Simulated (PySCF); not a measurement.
Isomers of C7H6BrN, one conformer each; single-point electronic energies without zero-point terms and without any empirical dispersion term.

All values: B3LYP/def2-SVPD (PySCF, non-relativistic), each on one gas-phase PBE0-D3(BJ)/def2-SVP geometry that isn't relaxed in the solvent. The solvent is an IEF-PCM continuum (Bondi radii, 1.10 Å for H, scaled by 1.2). The model holds no explicit solvent molecules, cavitation or dispersion. Spin–orbit coupling is left out although an atom past zinc is present.

```
                   isomer  relative energy, gas (kJ/mol)  dipole (D)
`[H]/N=C\C1=CC=C(Br)C=C1`                            0.0        1.51
        `C=Nc1ccc(Br)cc1`                           27.1        2.12
```

Question: How do the relative energies look in chloroform (ε = 4.711)?

Answer: 
```tsv
isomer	relative energy, solvent (kJ/mol)	E(solvent) − E(gas) (kJ/mol)	dipole in solvent (D)
`[H]/N=C\C1=CC=C(Br)C=C1`	0.0	-20.5	1.81
`C=Nc1ccc(Br)cc1`	33.4	-14.2	2.74
```

The order is unchanged. Conformers: `[H]/[N:1]=[CH:2]\[c:3]1[cH:4][cH:5][c:6]([Br:7])[cH:8][cH:9]1` with N1–C2–C3–C4 0°; `[CH2:1]=[N:2][c:3]1[cH:4][cH:5][c:6]([Br:7])[cH:8][cH:9]1` with C1–N2–C3–C4 43°. `[H]/N=C\C1=CC=C(Br)C=C1` gains most from the continuum, while `C=Nc1ccc(Br)cc1` has the largest gas-phase dipole. The gains span 6.3 kJ/mol, the gas-phase energies 27.1 kJ/mol.

Timing: 4 timed runs behind this (TDDFT B3LYP/def2-SVPD; inputs of 15 atoms) needed 36 s to 1.9 min of wall time each, on one thread of Intel Xeon 6975P-C (where recorded). Some hosts were shared with other jobs, which can slow a run.
